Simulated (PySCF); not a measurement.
C2H10AsGa (SMILES [AsH3].[CH3][GaH][CH3]), singlet, at the geometry of the source list, atoms displaced at random by about 0.03 Å a coordinate; HF/STO-3G, gradient (PySCF).

The PySCF input:
```python
from pyscf import gto, scf

mol = gto.M(
    atom='''
Ga   -0.551250   -0.272605    0.943260
H    -1.494718   -1.514161    0.679740
C     1.196819   -0.486591    1.741998
H     1.187411   -1.335180    2.456611
H     1.522713    0.378535    2.277990
H     1.929696   -0.794334    0.994127
C    -1.336180    1.595398    0.452209
H    -1.989453    1.946576    1.208234
H    -1.939858    1.588114   -0.509886
H    -0.548489    2.382812    0.345094
As    0.280193   -0.767448   -1.987997
H     1.510045   -1.706744   -2.425022
H     0.788416    0.256161   -2.982723
H    -0.490829   -1.444629   -3.036828
''',
    basis='sto-3g',
    charge=0,
    spin=0,
    verbose=3,
)

mf = scf.RHF(mol)
mf.conv_tol = 1e-6
mf.kernel()
g = mf.nuc_grad_method()
grad = g.kernel()
```

Question: Write the output that PySCF gives for this input, abridged.

Answer: 
```
converged SCF energy = -4190.76705037512
--------------- RHF gradients ---------------
         x                y                z
0 Ga     0.0162085636     0.0087477542     0.0264309196
1 H    -0.0320427190    -0.0473890376    -0.0134180260
2 C     0.0423721312     0.0359968456     0.0112075671
3 H     0.0014300716    -0.0197248760     0.0106024688
4 H    -0.0104386493    -0.0088935301    -0.0013512280
5 H     0.0010086553    -0.0124412423    -0.0054680218
6 C    -0.0302398805     0.0276272074     0.0384865513
7 H     0.0158815130    -0.0051804663    -0.0189193250
8 H    -0.0237145831     0.0021567042    -0.0340973616
9 H     0.0183242639     0.0224651483    -0.0003432801
10 As    -0.0664190929     0.0269821177     0.0551999482
11 H     0.0422964564    -0.0334458643    -0.0315603056
12 H     0.0142560873     0.0088962835    -0.0249807886
13 H     0.0110771826    -0.0057970443    -0.0117891182
----------------------------------------------
```
